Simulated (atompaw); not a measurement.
polonium (Po): one change to a PAW (atompaw) potential, before and after

* Element: Po (Z = 84)
* Generator: atompaw 4.2.0.5
* Type: PAW
* Functional: PBE
* Relativity: scalar-relativistic
* Frozen core: [Kr] 4d10 4f14
* Valence charge: 24
* Reference configuration: 5s2 5p6 5d10 6s2 6p3 (charge +1)
* Partial waves: 5s (bound): rc 1.35 bohr; 6s (bound): rc 1.35 bohr; 5p (bound): rc 1.35 bohr; 6p (bound): rc 1.35 bohr; 5d (bound): rc 1.35 bohr; 5d channel at 0.2 Ry: rc 1.30 bohr
* Local potential: bessel scheme, radius 1.30 bohr
* Core correction: smooth core density matched at 1.25 bohr
* Augmentation charge: besselshape compensation charge, radius 1.05 bohr; PAW radius 1.35 bohr; waves and projectors: custom rrkj gramschmidtortho

All-electron outer shells of the reference configuration (PBE, scalar-relativistic, ld1.x):

| shell | level (eV) | outermost node (bohr) | outermost maximum (bohr) |
| --- | --- | --- | --- |
| 4f | -181.73 | – | 0.34 |
| 5s | -180.49 | 0.43 | 0.76 |
| 5p | -114.76 | 0.47 | 0.83 |
| 5d | -41.77 | 0.50 | 0.99 |
| 6s | -24.98 | 0.96 | 1.77 |
| 6p | -12.97 | 1.10 | 2.24 |

Change: wave 6s (bound): rc 1.35 bohr becomes 6s (bound): rc 1.14 bohr.

Cutoffs: the cutoffs (Ry, on a coarse ladder) from which the occupation-weighted sum of valence levels, in a spherical-Bessel basis at the reference potential, stays within 10 and 1 mRy of its value at 400 Ry; they do not see the model core or the augmentation charge, which bear on the density cutoff.

What does the change do?

The potential gets neither clearly harder nor softer (90 Ry and 160 Ry → 90 Ry and 160 Ry); the p channel sets the loose cutoff, while the largest relative change is in s, which becomes softer; the range in which the s phases agree widens (upper end 3.4 → at the end of the scan); neither file shows a bound ghost.

| quantity | base | changed |
| --- | --- | --- |
| cutoff, loose | 90 Ry | 90 Ry |
| cutoff, tight | 160 Ry | 160 Ry |
| loose cutoff by channel (10 mRy a level) | s 45 Ry, p 60 Ry, d 50 Ry | s 30 Ry, p 60 Ry, d 50 Ry |
| bound ghosts | none | none |
| s: phases at 1.35 bohr within 0.05 rad from the reference energy up to (Ry; the scan ends near 5) | 3.4 | to the end of the scan |
| p: phases at 1.35 bohr within 0.05 rad from the reference energy up to (Ry; the scan ends near 5) | to the end of the scan | to the end of the scan |
| d: phases at 1.35 bohr within 0.05 rad from the reference energy up to (Ry; the scan ends near 5) | to the end of the scan | to the end of the scan |
| lowest overlap eigenvalue by channel | s 0.11, p 0.14, d 0.39 | s 0.20, p 0.14, d 0.39 |

 The cutoffs see the waves, projectors and local potential, not the compensation charge or the core.

Time and hardware: of two timed runs behind this, the shorter took 8.7 s of wall time and the longer 11 s, on one thread (processor not recorded).
